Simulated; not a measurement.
# Nudged elastic band run: C3H8BFSi

Input:

```yaml
crystal:
  periodic: [false, false, false]
  atoms:
    - { symbol: C, position_ang: [-2.329642, -0.383949, 0.272672] }
    - { symbol: C, position_ang: [-1.081738, -0.177523, 0.78908] }
    - { symbol: F, position_ang: [-0.945758, -0.149708, 2.165988] }
    - { symbol: B, position_ang: [0.220165, 0.033429, -0.05716] }
    - { symbol: C, position_ang: [0.187125, 0.022519, -1.635997] }
    - { symbol: Si, position_ang: [1.915933, 0.316662, 0.92475] }
    - { symbol: H, position_ang: [-2.494462, -0.415215, -0.809043] }
    - { symbol: H, position_ang: [-3.210741, -0.525888, 0.912641] }
    - { symbol: H, position_ang: [0.89018, -0.733328, -2.026341] }
    - { symbol: H, position_ang: [0.551704, 0.989758, -2.024056] }
    - { symbol: H, position_ang: [-0.797593, -0.168965, -2.083817] }
    - { symbol: H, position_ang: [1.813874, 1.452799, 1.814512] }
    - { symbol: H, position_ang: [2.228444, -0.837749, 1.739306] }
    - { symbol: H, position_ang: [3.039508, 0.547858, 0.046466] }
magnetization:
  spin_polarized: true
basis:
  gaussian: { orbitals: STO-3G }
hamiltonian:
  xc: b3lyp
neb:
  order_check: false
  images: 7
  f_tol: 0.05
  max_iterations: 51
  final_atoms:
    - { symbol: C, position_ang: [-0.9096691, -0.03850074, 0.28958437] }
    - { symbol: C, position_ang: [-0.32520008, 0.12944421, 1.52543731] }
    - { symbol: F, position_ang: [-1.14192438, 0.18804454, 2.62779749] }
    - { symbol: B, position_ang: [-0.1453318, -0.14332617, -1.02028049] }
    - { symbol: C, position_ang: [-0.87527649, -0.30083535, -2.41265155] }
    - { symbol: Si, position_ang: [1.53054794, 0.28738097, 1.92569976] }
    - { symbol: H, position_ang: [1.02618568, -0.07410075, -1.01224165] }
    - { symbol: H, position_ang: [-2.00972867, -0.1047722, 0.29754585] }
    - { symbol: H, position_ang: [-0.36714712, -1.03186974, -3.06369955] }
    - { symbol: H, position_ang: [-0.82897938, 0.66625953, -2.95090294] }
    - { symbol: H, position_ang: [-1.93693404, -0.57927585, -2.33301693] }
    - { symbol: H, position_ang: [1.63885471, 0.96401698, 3.2015373] }
    - { symbol: H, position_ang: [2.10453571, -1.03856746, 2.04194385] }
    - { symbol: H, position_ang: [2.22706601, 1.04680202, 0.91224816] }
  initial_path:
    images:
      - { positions_ang: [[-2.329642, -0.383949, 0.272672], [-1.081738, -0.177523, 0.78908], [-0.945758, -0.149708, 2.165988], [0.220165, 0.033429, -0.05716], [0.187125, 0.022519, -1.635997], [1.915933, 0.316662, 0.92475], [-2.494462, -0.415215, -0.809043], [-3.210741, -0.525888, 0.912641], [0.89018, -0.733328, -2.026341], [0.551704, 0.989758, -2.024056], [-0.797593, -0.168965, -2.083817], [1.813874, 1.452799, 1.814512], [2.228444, -0.837749, 1.739306], [3.039508, 0.547858, 0.046466]] }
      - { positions_ang: [[-2.33588796, -0.36469856, 0.26662788], [-1.11192503, -0.16773835, 0.79230156], [-0.99452546, -0.14368277, 2.1608649], [0.21422967, 0.02900831, -0.05591876], [0.16472213, 0.01590992, -1.64209832], [1.89401261, 0.28743822, 0.91126465], [-2.16140748, -0.33390221, -0.74366138], [-3.22002271, -0.47905874, 0.89807138], [0.94926084, -0.51783898, -2.02138161], [0.28316899, 0.9548565, -2.0132363], [-0.68433534, -0.36494063, -2.0590102], [1.81524545, 1.43841243, 1.79419425], [2.17208612, -0.87173208, 1.72925374], [3.00237717, 0.48866695, 0.01172922]] }
      - { positions_ang: [[-2.34213391, -0.34544812, 0.26058376], [-1.14211206, -0.1579537, 0.79552312], [-1.04329292, -0.13765753, 2.15574181], [0.20829434, 0.02458762, -0.05467752], [0.14231926, 0.00930084, -1.64819964], [1.87209223, 0.25821443, 0.89777931], [-1.82835296, -0.25258943, -0.67827975], [-3.22930442, -0.43222947, 0.88350175], [1.00834167, -0.30234996, -2.01642223], [0.01463397, 0.919955, -2.00241661], [-0.57107768, -0.56091627, -2.0342034], [1.8166169, 1.42402585, 1.7738765], [2.11572824, -0.90571516, 1.71920147], [2.96524634, 0.4294759, -0.02300757]] }
      - { positions_ang: [[-2.34837987, -0.32619768, 0.25453963], [-1.17229909, -0.14816906, 0.79874468], [-1.09206038, -0.1316323, 2.15061871], [0.202359, 0.02016693, -0.05343628], [0.11991639, 0.00269176, -1.65430096], [1.85017184, 0.22899065, 0.88429396], [-1.49529844, -0.17127664, -0.61289813], [-3.23858613, -0.38540021, 0.86893213], [1.06742251, -0.08686093, -2.01146284], [-0.25390104, 0.8850535, -1.99159691], [-0.45782002, -0.7568919, -2.0093966], [1.81798835, 1.40963928, 1.75355876], [2.05937036, -0.93969825, 1.70914921], [2.92811551, 0.37028485, -0.05774435]] }
      - { positions_ang: [[-2.35462582, -0.30694724, 0.24849551], [-1.20248612, -0.13838441, 0.80196624], [-1.14082784, -0.12560707, 2.14549562], [0.19642367, 0.01574623, -0.05219505], [0.09751352, -0.00391732, -1.66040228], [1.82825145, 0.19976687, 0.87080861], [-1.16224391, -0.08996385, -0.54751651], [-3.24786784, -0.33857095, 0.8543625], [1.12650334, 0.12862809, -2.00650345], [-0.52243606, 0.850152, -1.98077722], [-0.34456236, -0.95286753, -1.98458981], [1.8193598, 1.3952527, 1.73324101], [2.00301247, -0.97368133, 1.69909695], [2.89098468, 0.3110938, -0.09248113]] }
      - { positions_ang: [[-1.99338664, -0.23983561, 0.25876772], [-0.98316461, -0.07142725, 0.98283401], [-1.14110197, -0.04719417, 2.26607109], [0.1109848, -0.02402187, -0.29421641], [-0.14568398, -0.07814683, -1.8484646], [1.75382557, 0.22167039, 1.1345314], [-0.61513652, -0.08599808, -0.66369779], [-2.93833305, -0.28012126, 0.71515834], [0.75309073, -0.16149637, -2.27080247], [-0.59907189, 0.80417888, -2.22330865], [-0.74265528, -0.85946961, -2.07169659], [1.77423353, 1.28744377, 2.10031508], [2.02839328, -0.98990286, 1.78480867], [2.72500501, 0.49502086, 0.15870119]] }
      - { positions_ang: [[-1.63214746, -0.17272399, 0.26903994], [-0.7638431, -0.0044701, 1.16370178], [-1.14137611, 0.03121874, 2.38664656], [0.02554594, -0.06378997, -0.53623777], [-0.38888148, -0.15237634, -2.03652691], [1.67939969, 0.24357392, 1.39825418], [-0.06802912, -0.0820323, -0.77987908], [-2.62879825, -0.22167157, 0.57595418], [0.37967811, -0.45162082, -2.5351015], [-0.67570772, 0.75820576, -2.46584008], [-1.1407482, -0.76607169, -2.15880337], [1.72910726, 1.17963484, 2.46738916], [2.05377409, -1.0061244, 1.8705204], [2.55902535, 0.67894791, 0.40988351]] }
      - { positions_ang: [[-1.27090828, -0.10561236, 0.27931215], [-0.54452159, 0.06248706, 1.34456954], [-1.14165024, 0.10963164, 2.50722203], [-0.05989293, -0.10355807, -0.77825913], [-0.63207899, -0.22660584, -2.22458923], [1.60497382, 0.26547744, 1.66197697], [0.47907828, -0.07806652, -0.89606036], [-2.31926346, -0.16322188, 0.43675002], [0.0062655, -0.74174528, -2.79940052], [-0.75234355, 0.71223265, -2.70837151], [-1.53884112, -0.67267377, -2.24591015], [1.68398098, 1.07182591, 2.83446323], [2.0791549, -1.02234593, 1.95623213], [2.39304568, 0.86287497, 0.66106584]] }
      - { positions_ang: [[-0.9096691, -0.03850074, 0.28958437], [-0.32520008, 0.12944421, 1.52543731], [-1.14192438, 0.18804454, 2.62779749], [-0.1453318, -0.14332617, -1.02028049], [-0.87527649, -0.30083535, -2.41265155], [1.53054794, 0.28738097, 1.92569976], [1.02618568, -0.07410075, -1.01224165], [-2.00972867, -0.1047722, 0.29754585], [-0.36714712, -1.03186974, -3.06369955], [-0.82897938, 0.66625953, -2.95090294], [-1.93693404, -0.57927585, -2.33301693], [1.63885471, 0.96401698, 3.2015373], [2.10453571, -1.03856746, 2.04194385], [2.22706601, 1.04680202, 0.91224816]] }
```

Launched with:

```bash
$ dft run input.yaml --threads 1 --pin off --max-ram 2048MiB --backend cpu --events-out ev --progress --plain --runs-dir out
```

Output, in part (warnings, iteration lines):

```
NEB end point (image 0): max|allowed force component| = 1.411e-2 eV/Å (the criterion of neb.relax_end_points is 1.000e-2)
WARN: NEB end point (image 8): max|allowed force component| = 1.172e-1 eV/Å (the criterion of neb.relax_end_points is 1.000e-2). That is over neb.f_tol: it is no minimum, so the barrier can be far off. Relax it first
NEB iter   1: max|band force component| = 6.713e2 eV/Å  barrier→ = 122.7512 eV  barrier← = 123.2522 eV  Δτ_max = 0.2000 Å  (454 SCF iters)
NEB iter   2: max|band force component| = 1.369e2 eV/Å  barrier→ = 40.3943 eV  barrier← = 40.8953 eV  Δτ_max = 0.2000 Å  (252 SCF iters)
NEB iter   3: max|band force component| = 1.043e2 eV/Å  barrier→ = 29.3162 eV  barrier← = 29.8172 eV  Δτ_max = 0.2000 Å  (231 SCF iters)
NEB iter   4: max|band force component| = 5.366e1 eV/Å  barrier→ = 17.8433 eV  barrier← = 18.3444 eV  Δτ_max = 0.2000 Å  (229 SCF iters)
NEB iter   5: max|band force component| = 3.337e1 eV/Å  barrier→ = 12.4878 eV  barrier← = 12.9888 eV  Δτ_max = 0.1977 Å  (226 SCF iters)
NEB iter   6: max|band force component| = 1.323e1 eV/Å  barrier→ = 8.3962 eV  barrier← = 8.8972 eV  Δτ_max = 0.2000 Å  (312 SCF iters)
NEB iter   7: max|band force component| = 1.157e1 eV/Å  barrier→ = 7.4515 eV  barrier← = 7.9525 eV  Δτ_max = 0.2000 Å  (305 SCF iters)
NEB iter   8: max|band force component| = 6.242e0 eV/Å  barrier→ = 7.3697 eV  barrier← = 7.8707 eV  Δτ_max = 0.2000 Å  (226 SCF iters)
NEB iter   9: max|band force component| = 5.510e0 eV/Å  barrier→ = 7.9272 eV  barrier← = 8.4282 eV  Δτ_max = 0.1993 Å  (261 SCF iters)
NEB iter  10: max|band force component| = 3.146e0 eV/Å  barrier→ = 8.1031 eV  barrier← = 8.6041 eV  Δτ_max = 0.2000 Å  (221 SCF iters)
NEB iter  11: max|band force component| = 4.823e0 eV/Å  barrier→ = 7.4894 eV  barrier← = 7.9904 eV  Δτ_max = 0.1014 Å  (224 SCF iters)
NEB iter  12: max|band force component| = 7.567e0 eV/Å  barrier→ = 6.3089 eV  barrier← = 6.8100 eV  Δτ_max = 0.2000 Å  (232 SCF iters)
NEB iter  13: max|band force component| = 7.301e0 eV/Å  barrier→ = 6.6110 eV  barrier← = 7.1121 eV  Δτ_max = 0.2000 Å  (250 SCF iters)
NEB iter  14: max|band force component| = 4.054e0 eV/Å  barrier→ = 6.6219 eV  barrier← = 7.1229 eV  Δτ_max = 0.2000 Å  (219 SCF iters)
NEB iter  15: max|band force component| = 2.577e0 eV/Å  barrier→ = 6.6895 eV  barrier← = 7.1906 eV  Δτ_max = 0.2000 Å  (208 SCF iters)
NEB iter  16: max|band force component| = 3.088e0 eV/Å  barrier→ = 6.5075 eV  barrier← = 7.0085 eV  Δτ_max = 0.1014 Å  (211 SCF iters)
NEB iter  17: max|band force component| = 1.362e0 eV/Å  barrier→ = 6.2576 eV  barrier← = 6.7586 eV  Δτ_max = 0.2000 Å  (209 SCF iters)
NEB iter  18: max|band force component| = 2.186e0 eV/Å  barrier→ = 5.9875 eV  barrier← = 6.4885 eV  Δτ_max = 0.1006 Å  (219 SCF iters)
NEB iter  19: max|band force component| = 1.907e0 eV/Å  barrier→ = 5.9031 eV  barrier← = 6.4041 eV  Δτ_max = 0.1004 Å  (212 SCF iters)
NEB iter  20: max|band force component| = 1.195e0 eV/Å  barrier→ = 5.8031 eV  barrier← = 6.3042 eV  Δτ_max = 0.1011 Å  (209 SCF iters)
NEB iter  21: max|band force component| = 9.402e-1 eV/Å  barrier→ = 5.6214 eV  barrier← = 6.1225 eV  Δτ_max = 0.1005 Å  (215 SCF iters)
NEB iter  22: max|band force component| = 1.266e0 eV/Å  barrier→ = 5.3865 eV  barrier← = 5.8875 eV  Δτ_max = 0.0502 Å  (210 SCF iters)
NEB iter  23: max|band force component| = 1.009e0 eV/Å  barrier→ = 5.2675 eV  barrier← = 5.7685 eV  Δτ_max = 0.1013 Å  (213 SCF iters)
NEB iter  24: max|band force component| = 1.132e0 eV/Å  barrier→ = 5.7372 eV  barrier← = 6.2382 eV  Δτ_max = 0.0503 Å  (229 SCF iters)
NEB iter  25: max|band force component| = 9.401e-1 eV/Å  barrier→ = 5.9155 eV  barrier← = 6.4165 eV  Δτ_max = 0.0504 Å  (271 SCF iters)
NEB iter  26: max|band force component| = 1.071e0 eV/Å  barrier→ = 6.0132 eV  barrier← = 6.5142 eV  Δτ_max = 0.0505 Å  (291 SCF iters)
NEB iter  27: max|band force component| = 1.192e0 eV/Å  barrier→ = 5.8151 eV  barrier← = 6.3161 eV  Δτ_max = 0.1003 Å  (271 SCF iters)
NEB iter  28: max|band force component| = 1.385e0 eV/Å  barrier→ = 5.5542 eV  barrier← = 6.0552 eV  Δτ_max = 0.1034 Å  (294 SCF iters)
NEB iter  29: max|band force component| = 1.385e0 eV/Å  barrier→ = 5.3612 eV  barrier← = 5.8622 eV  Δτ_max = 0.1025 Å  (321 SCF iters)
NEB iter  30: max|band force component| = 1.376e0 eV/Å  barrier→ = 5.1828 eV  barrier← = 5.6838 eV  Δτ_max = 0.0999 Å  (298 SCF iters)
NEB iter  31: max|band force component| = 1.184e0 eV/Å  barrier→ = 5.1800 eV  barrier← = 5.6811 eV  Δτ_max = 0.1005 Å  (298 SCF iters)
NEB iter  32: max|band force component| = 1.346e0 eV/Å  barrier→ = 5.2673 eV  barrier← = 5.7683 eV  Δτ_max = 0.2000 Å  (293 SCF iters)
NEB iter  33: max|band force component| = 1.414e0 eV/Å  barrier→ = 5.3487 eV  barrier← = 5.8497 eV  Δτ_max = 0.2000 Å  (295 SCF iters)
NEB iter  34: max|band force component| = 1.357e0 eV/Å  barrier→ = 5.3611 eV  barrier← = 5.8621 eV  Δτ_max = 0.2000 Å  (238 SCF iters)
NEB iter  35: max|band force component| = 1.162e0 eV/Å  barrier→ = 5.2953 eV  barrier← = 5.7963 eV  Δτ_max = 0.2000 Å  (241 SCF iters)
NEB iter  36: max|band force component| = 8.836e-1 eV/Å  barrier→ = 5.1849 eV  barrier← = 5.6859 eV  Δτ_max = 0.2000 Å  (280 SCF iters)
NEB iter  37: max|band force component| = 8.738e-1 eV/Å  barrier→ = 5.0451 eV  barrier← = 5.5461 eV  Δτ_max = 0.2000 Å  (296 SCF iters)
NEB iter  38: max|band force component| = 4.893e-1 eV/Å  barrier→ = 4.9190 eV  barrier← = 5.4200 eV  CI = image 3  Δτ_max = 0.2000 Å  (305 SCF iters)
NEB iter  39: max|band force component| = 7.740e-1 eV/Å  barrier→ = 4.8865 eV  barrier← = 5.3876 eV  CI = image 3  Δτ_max = 0.1007 Å  (237 SCF iters)
NEB iter  40: max|band force component| = 1.257e0 eV/Å  barrier→ = 4.8917 eV  barrier← = 5.3927 eV  CI = image 3  Δτ_max = 0.1003 Å  (233 SCF iters)
NEB iter  41: max|band force component| = 1.574e0 eV/Å  barrier→ = 4.8909 eV  barrier← = 5.3919 eV  CI = image 3  Δτ_max = 0.2000 Å  (228 SCF iters)
NEB iter  42: max|band force component| = 1.666e0 eV/Å  barrier→ = 4.8695 eV  barrier← = 5.3706 eV  CI = image 3  Δτ_max = 0.2000 Å  (234 SCF iters)
NEB iter  43: max|band force component| = 1.767e0 eV/Å  barrier→ = 4.8645 eV  barrier← = 5.3655 eV  CI = image 3  Δτ_max = 0.2000 Å  (232 SCF iters)
NEB iter  44: max|band force component| = 1.631e0 eV/Å  barrier→ = 4.8598 eV  barrier← = 5.3608 eV  CI = image 3  Δτ_max = 0.2000 Å  (232 SCF iters)
NEB iter  45: max|band force component| = 4.768e0 eV/Å  barrier→ = 5.3301 eV  barrier← = 5.8312 eV  CI = image 4  Δτ_max = 0.2000 Å  (230 SCF iters)
NEB iter  46: max|band force component| = 1.686e0 eV/Å  barrier→ = 4.9094 eV  barrier← = 5.4104 eV  CI = image 3  Δτ_max = 0.2000 Å  (260 SCF iters)
NEB iter  47: max|band force component| = 5.653e0 eV/Å  barrier→ = 5.0522 eV  barrier← = 5.5532 eV  CI = image 4  Δτ_max = 0.2000 Å  (266 SCF iters)
NEB iter  48: max|band force component| = 1.515e0 eV/Å  barrier→ = 5.0296 eV  barrier← = 5.5306 eV  CI = image 3  Δτ_max = 0.2000 Å  (223 SCF iters)
NEB iter  49: max|band force component| = 1.063e0 eV/Å  barrier→ = 4.9160 eV  barrier← = 5.4170 eV  CI = image 3  Δτ_max = 0.2000 Å  (217 SCF iters)
NEB iter  50: max|band force component| = 1.429e0 eV/Å  barrier→ = 4.9134 eV  barrier← = 5.4144 eV  CI = image 3  Δτ_max = 0.2000 Å  (217 SCF iters)
NEB iter  51: max|band force component| = 3.986e0 eV/Å  barrier→ = 4.9626 eV  barrier← = 5.4636 eV  CI = image 6  Δτ_max = 0.1041 Å  (215 SCF iters)
Error: NEB band did not converge after 51 iterations: max|band force component| = 3.99e0 eV/Å (threshold 5.0e-2); raise `neb.max_iterations` in a new run, which can start from the last band evaluated (`neb.initial_path`, with `crystal.atoms` and `neb.final_atoms` set to its first and last images), …
```

It did not converge within its limit. The band didn't meet its force threshold, so its energies are provisional: the largest band force was still 3.99 eV/Å, and over the last iterations the top moved between 4.91 and 4.96 eV. Neighbouring images lie up to 4.2 Å apart, so the band is torn or far too coarse. The end points aren't both relaxed to the band's threshold either. The orbitals stay closed-shell, which can raise the energy where a bond breaks towards radicals; this wasn't checked here. Limits of this set-up: minimal basis.

Final band (atoms are numbered from 1 in the order of the input):

```csv
image,path coordinate (Å),energy (kcal/mol),C1–H7 (Å),C2–B4 (Å),B4–Si6 (Å)
0,0.00,0.0,1.09,1.57,1.98
1,4.22,54.0,1.08,1.56,2.12
2,8.44,109.9,1.11,1.46,1.94
3,12.66,110.9,1.10,1.46,1.94
4,16.67,27.3,4.19,1.48,1.94
5,20.74,22.7,3.49,1.48,1.94
6,24.80,114.4,2.84,2.41,2.90
7,28.87,-3.1,2.32,2.42,3.09
8,32.95,-11.6,2.33,2.57,3.42
```

Run time: 16 min on 1 thread of Intel(R) Xeon(R) 6975P-C (Granite Rapids), with other jobs on the host, peak memory 0.19 GiB.
